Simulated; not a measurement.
`[BH2][Al]([CH3])[CH2]C`, charge 0, multiplicity 1.

Question: Give a relaxed structure at PBE0-D4/def2-TZVP (the Gaussian-basis code of the program). (Estimate.)

Answer: the program gave:
Z-matrix (Å, degrees):
```
C
Al 1 1.965
H 1 1.097 2 110.0
H 1 1.094 2 112.5 3 119.4
H 1 1.094 2 112.5 3 -118.3
C 2 1.971 1 118.8 3 -103.6
B 2 2.127 1 120.6 3 75.6
C 6 1.527 2 117.3 1 177.6
H 6 1.099 2 107.1 1 53.1
H 6 1.099 2 107.0 1 -58.0
H 7 1.202 2 123.4 1 91.2
H 7 1.202 2 123.3 1 -88.9
H 8 1.094 6 111.6 2 59.5
H 8 1.095 6 112.5 2 179.9
H 8 1.094 6 111.6 2 -59.8
```
This is one stationary point; other conformers may exist.

Wall-clock time of a run on this molecule (15 atoms): PBE0-D4/def2-TZVP relaxation, 60 s. It ran on 4 threads of Arm Neoverse V1. The host was shared with other jobs. The program was a development build.
